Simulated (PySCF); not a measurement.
HBCl, charge +1, singlet, at a GFN2-xTB geometry (a state made from the parent by changing its charge). Base run: B3LYP/6-31G* run with PySCF.

Here is a job for PySCF.
```python
from pyscf import gto, scf, dft, solvent

mol = gto.Mole()
mol.atom = '''
    B    -0.00000000   -0.00000000   -1.06806587
    Cl    0.00000000    0.00000000    0.44524708
    H    -0.00000000   -0.00000000   -2.22887096
'''
mol.basis = '6-31g*'
mol.charge = 1
mol.verbose = 4
mol.build()

mf = dft.RKS(mol)
mf.xc = 'b3lyp'
mf.kernel()
mf.analyze()
```

The base run was repeated with changes; each row names its change, and settings that it needs were set with it.

```json
[
 {"change": "base", "ΔE vs base (kJ/mol)": "0.00", "HOMO-LUMO gap (eV)": "9.53"},
 {"change": "model = IEF-PCM; solvent = water; vdw_scale = 1.0", "ΔE vs base (kJ/mol)": "(withheld)", "HOMO-LUMO gap (eV)": "(withheld)"},
 {"change": "model = IEF-PCM; solvent = acetonitrile", "ΔE vs base (kJ/mol)": "-269.1", "HOMO-LUMO gap (eV)": "9.52"},
 {"change": "model = IEF-PCM; solvent = water; vdw_scale = 1.1", "ΔE vs base (kJ/mol)": "-297.8", "HOMO-LUMO gap (eV)": "9.50"},
 {"change": "model = IEF-PCM; solvent = water; vdw_scale = 1.4", "ΔE vs base (kJ/mol)": "-236.4", "HOMO-LUMO gap (eV)": "9.52"},
 {"change": "model = IEF-PCM; solvent = water; lebedev_order = 41", "ΔE vs base (kJ/mol)": "-273.4", "HOMO-LUMO gap (eV)": "9.51"},
 {"change": "model = C-PCM; solvent = water", "ΔE vs base (kJ/mol)": "-273.3", "HOMO-LUMO gap (eV)": "9.51"},
 {"change": "model = ddCOSMO; solvent = water", "ΔE vs base (kJ/mol)": "-272.2", "HOMO-LUMO gap (eV)": "9.54"},
 {"change": "model = SS(V)PE; solvent = water", "ΔE vs base (kJ/mol)": "-268.3", "HOMO-LUMO gap (eV)": "9.50"},
 {"change": "model = COSMO; solvent = water", "ΔE vs base (kJ/mol)": "(withheld)", "HOMO-LUMO gap (eV)": "9.51"},
 {"change": "model = IEF-PCM; solvent = toluene", "ΔE vs base (kJ/mol)": "(withheld)", "HOMO-LUMO gap (eV)": "9.52"},
 {"change": "model = IEF-PCM; solvent = water; lebedev_order = 11", "ΔE vs base (kJ/mol)": "-272.5", "HOMO-LUMO gap (eV)": "9.52"}
]
```

Task: Fill in the missing entries.

Result: 
- model = IEF-PCM; solvent = water; vdw_scale = 1.0, ΔE vs base (kJ/mol): -330.0
- model = IEF-PCM; solvent = water; vdw_scale = 1.0, HOMO-LUMO gap (eV): 9.48
- model = COSMO; solvent = water, ΔE vs base (kJ/mol): -271.5
- model = IEF-PCM; solvent = toluene, ΔE vs base (kJ/mol): -160.4

The base is the gas phase, so ΔE is the electrostatic part of solvation at a fixed geometry, without cavity and dispersion terms.
